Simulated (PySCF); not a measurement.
The aim was a calculation of trans-ethylamine (C2H7N), singlet, geometry from GFN2-xTB with DF-MP2/cc-pVDZ run with PySCF.

PySCF was given this input:
```python
from pyscf import gto, scf, mp

mol = gto.Mole()
mol.atom = '''
    C     1.21347580   -0.33489211   -0.00053948
    C    -0.01511352    0.57959694   -0.00065065
    N    -1.29044637   -0.11469946    0.00111158
    H     2.12582993    0.25587901   -0.00190763
    H     1.21478843   -0.97056086    0.88382899
    H     1.21344556   -0.97257980   -0.88345425
    H     0.00625613    1.22117055   -0.88594093
    H     0.00760037    1.22319154    0.88313798
    H    -1.36186295   -0.71028181    0.82013011
    H    -1.36310650   -0.71215141   -0.81643455
'''
mol.basis = 'cc-pvdz'
mol.verbose = 3
mol.build()

mf = scf.RHF(mol)
mf = mf.density_fit(auxbasis='def2-universal-jkfit')
mf.kernel()

pt = mp.MP2(mf, frozen=3)
pt.kernel()
print('E(MP2) = %.10f' % pt.e_corr)
```

What the program printed (banner, timings and long lists left out):

```
converged SCF energy = -134.262037596554
E(DFRMP2) = -134.730055617965  E_corr = -0.468018021411003
E(SCS-DFRMP2) = -134.730751083087  E_corr = -0.468713486532835
E(MP2) = -0.4680180214
```

**Question.** Find the mistake and give the fix.

**Answer.** pt.e_corr was printed as the total energy. The run ends without an error and prints the correlation energy, -0.46802 Eh, under the name of the total, which is -134.73006 Eh. Mend: pt.e_tot.
```diff
 pt.kernel()
-print('E(MP2) = %.10f' % pt.e_corr)
+print('E(MP2) = %.10f' % pt.e_tot)
```
